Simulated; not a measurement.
Reactions of C2H9ClO5W (`C[O][W]([OH])([OH])([OH])([Cl])[O]C`).

Program: an electronic-structure code. Geometries: PBE0-D4/def2-TZVP. ΔE: electronic, gas phase. CBS: MP2 limit from def2 TZ/QZ plus the TZ coupled-cluster correction, frozen cores. This one scheme is used for every species. Functionals use def2-TZVPP. Triplets are unrestricted, without spin–orbit coupling. def2 core potentials past Kr. For Hf, Sb, Se, W outer-core shells are correlated without core-valence functions, which leaves a few kJ/mol of doubt a bond. Scalar relativity is left out up to krypton. Each species was taken in one conformer, which may not be the lowest.

```
                                                                                                                                 reaction  r2SCAN-D4 (kcal/mol)  CCSD/CBS(def2) (kcal/mol)
                                                `C[O][W]([OH])([OH])([OH])([Cl])[O]C` + HCl → `C[O][W]([OH])([OH])([Cl])([Cl])[O]C` + H₂O                  -6.3                       -7.2
                                                 `C[O][W]([OH])([OH])([OH])([Cl])[O]C` + H–F → `C[O][W]([OH])([OH])([OH])([F])[O]C` + HCl                  -6.2                       -4.2
                                 `C[O][W]([OH])([OH])([OH])([Cl])[O]C` + `OB[SiH3]` → `COB[SiH3]` + `C[O][W]([OH])([OH])([OH])([OH])[Cl]`                   3.7                        3.1
                                                 `C[O][W]([OH])([OH])([OH])([Cl])[O]C` + H–F → `C[O][W]([OH])([OH])([F])([Cl])[O]C` + H₂O                 -11.1                       -9.5
                                              `C[O][W]([OH])([OH])([OH])([Cl])[O]C` + H₂O → `C[O][W]([OH])([OH])([OH])([OH])[Cl]` + CH₃OH                   6.0                        6.1
                                        `C[O][W]([OH])([OH])([OH])([Cl])[O]C` → `[CH2]` (triplet) + `C[O][W]([OH])([OH])([OH])([OH])[Cl]`                  91.7                       93.3
               `C[O][W]([OH])([OH])([OH])([Cl])[O]C` + `O[SiH2]N[SiH2]Cl` → `CN([SiH2]O)[SiH2]Cl` + `C[O][W]([OH])([OH])([OH])([OH])[Cl]`                   4.0                        3.5
                      `C[O][W]([OH])([OH])([OH])([Cl])[O]C` + `[NH2][SbH][OH]` → `C[O][SbH][NH2]` + `C[O][W]([OH])([OH])([OH])([OH])[Cl]`                   4.7                        4.3
`C[O][W]([OH])([OH])([OH])([Cl])[O]C` + `[Cl][Hf]([Cl])([Cl])[SeH]` → `C[Se][Hf]([Cl])([Cl])[Cl]` + `C[O][W]([OH])([OH])([OH])([OH])[Cl]`                  -5.4                       -6.2
```

(1) Give the CCSD(T)/CBS values in the same order. (Estimate.)

Largest T1 diagnostic: 0.022, for `C[O][W]([OH])([OH])([OH])([OH])[Cl]`.

Results:

(1) The calculation gave: -8.2, -2.9, 3.5, -9.0, 6.8, 96.4, 3.5, 4.6, -6.5 kcal/mol.

Wall times of runs on species here (2 to 18 atoms): PBE0-D4/def2-TZVPP single point (18 runs), 0.15 to 67 s each on 2 to 4 threads, plus one NVIDIA H100 GPU for 6 of the runs; r2SCAN-D4/def2-TZVPP single point (18 runs), 0.45 to 60 s each on 2 to 4 threads, plus one NVIDIA H100 GPU for 6 of the runs; PBE0-D4/def2-TZVP relaxation (18 runs), 0.65 s to 4.8 min each on 2 to 4 threads, plus one NVIDIA H100 GPU for 7 of the runs; PBE0-D4/def2-TZVP vibrational analysis (10 runs), 0.8 s to 6.1 min each on 2 to 4 threads, plus one NVIDIA H100 GPU for one of the runs; CCSD(T)/def2-TZVPP single point (18 runs), 0.25 s to 5.1 min each on 2 to 4 threads, plus one NVIDIA H100 GPU for 7 of the runs. They ran on various AMD EPYC, Arm Neoverse and Intel Xeon processors (where recorded). Some hosts and some GPUs were shared, so the times are rough. The program was a development build.
